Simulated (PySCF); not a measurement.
Isomers of C3H7FSi, mass 90.030 u with the commonest isotopes. Computed with PBE0-D3(BJ)/def2-SVP geometry optimisation, gas phase (PySCF 2.14.0). One conformer each, none proved a minimum here; rigid rotors.

Task: Order these by radius of gyration √(Σ m r²/M), smallest first.
A. `[C@H]1([SiH2][C@H]1F)C`
B. `[F:1][SiH:2]1[CH2:3][CH2:4][CH2:5]1` with F1–Si2–C3–C4 138°, Si2–C3–C4–C5 -24°, C3–C4–C5–Si2 24°, F1–Si2–C5–C4 -138°
C. `C[Si@@H]1C[C@@H]1F`
D. `F/C=C(/[SiH3])C`
E. `C[C@@H]1[SiH2][C@@H]1F`
F. `C[Si@@H]1C[C@H]1F`
G. `[CH2:1]=[CH:2][C@H:3]([F:4])[SiH3:5]` with C1–C2–C3–F4 -142°

Result: B (1.543 Å), E (1.559 Å), C (1.595 Å), A (1.629 Å), F (1.686 Å), G (1.720 Å), D (1.788 Å).

Task: Order these by rotational constant A, smallest first.
A. `C1[Si@@H](C)[C@@H]1F`
B. `C[C@@H]1[SiH2][C@@H]1F`
C. `[F:1][SiH:2]1[CH2:3][CH2:4][CH2:5]1` with F1–Si2–C3–C4 138°, Si2–C3–C4–C5 -24°, C3–C4–C5–Si2 24°, F1–Si2–C5–C4 -138°
D. `C[C@@H]1[SiH2][C@H]1F`
E. `[CH2:1]=[CH:2][C@H:3]([F:4])[SiH3:5]` with C1–C2–C3–F4 -142°
F. `[F:1][C@H:2]1[CH2:3][CH2:4][SiH2:5]1` with F1–C2–C3–C4 152°, C2–C3–C4–Si5 -27°, C3–C4–Si5–C2 21°, F1–C2–Si5–C4 -140°
G. `C(/C)(=C/F)[SiH3]`
H. `[C@H]1([Si@@H](C1)C)F`

Result: D (4520 MHz), B (4675 MHz), E (5119 MHz), H (5964 MHz), F (6214 MHz), G (7022 MHz), C (7931 MHz), A (8724 MHz).

Task: Order these by dipole moment, smallest first.
A. `[F:1][C@H:2]1[CH2:3][CH2:4][SiH2:5]1` with F1–C2–C3–C4 152°, C2–C3–C4–Si5 -27°, C3–C4–Si5–C2 21°, F1–C2–Si5–C4 -140°
B. `C[Si@@H]1C[C@H]1F`
C. `[CH2:1]=[CH:2][C@H:3]([F:4])[SiH3:5]` with C1–C2–C3–F4 -142°
D. `C/C([SiH3])=C\F`

Result: D (0.48 D), C (1.57 D), A (1.78 D), B (2.48 D).

```json
{"SMILES": "C=C[C@H](F)[SiH3]", "point group": "C1", "Ia (u·Å²)": "98.72", "Ib (u·Å²)": "179.99", "Ic (u·Å²)": "254.11", "κ": "-0.48", "μa (D)": "0.68", "μb (D)": "1.35", "μc (D)": "0.43"}
{"SMILES": "C[C@@H]1[SiH2][C@@H]1F", "point group": "C1", "Ia (u·Å²)": "108.09", "Ib (u·Å²)": "131.25", "Ic (u·Å²)": "198.17", "κ": "0.22", "μa (D)": "0.94", "μb (D)": "0.98", "μc (D)": "0.78"}
{"SMILES": "C[Si@@H]1C[C@@H]1F", "point group": "C1", "Ia (u·Å²)": "84.74", "Ib (u·Å²)": "166.15", "Ic (u·Å²)": "207.32", "κ": "-0.66", "μa (D)": "1.41", "μb (D)": "0.76", "μc (D)": "0.02"}
{"SMILES": "F[C@H]1CC[SiH2]1", "point group": "C1", "Ia (u·Å²)": "81.33", "Ib (u·Å²)": "147.43", "Ic (u·Å²)": "206.55", "κ": "-0.48", "μa (D)": "1.57", "μb (D)": "0.60", "μc (D)": "0.60"}
{"SMILES": "C/C([SiH3])=C\\F", "point group": "near Cs", "Ia (u·Å²)": "71.97", "Ib (u·Å²)": "220.51", "Ic (u·Å²)": "283.45", "κ": "-0.81", "μa (D)": "0.47", "μb (D)": "0.07", "μc (D)": "0.01"}
{"SMILES": "C[Si@@H]1C[C@H]1F", "point group": "C1", "Ia (u·Å²)": "57.93", "Ib (u·Å²)": "218.60", "Ic (u·Å²)": "235.27", "κ": "-0.95", "μa (D)": "2.33", "μb (D)": "0.47", "μc (D)": "0.69"}
{"SMILES": "F[SiH]1CCC1", "point group": "Cs", "Ia (u·Å²)": "63.72", "Ib (u·Å²)": "166.15", "Ic (u·Å²)": "198.62", "κ": "-0.82", "μa (D)": "1.70", "μb (D)": "0.00", "μc (D)": "0.21"}
{"SMILES": "C[C@@H]1[SiH2][C@H]1F", "point group": "C1", "Ia (u·Å²)": "111.81", "Ib (u·Å²)": "139.93", "Ic (u·Å²)": "225.95", "κ": "0.20", "μa (D)": "1.55", "μb (D)": "0.64", "μc (D)": "0.34"}
```

Cost: 8 timed runs behind this (PBE0-D3(BJ)/def2-SVP geometry optimisation; inputs of 12 atoms) took 21 to 73 s of wall time each (median 34 s), on one thread (processor not recorded).
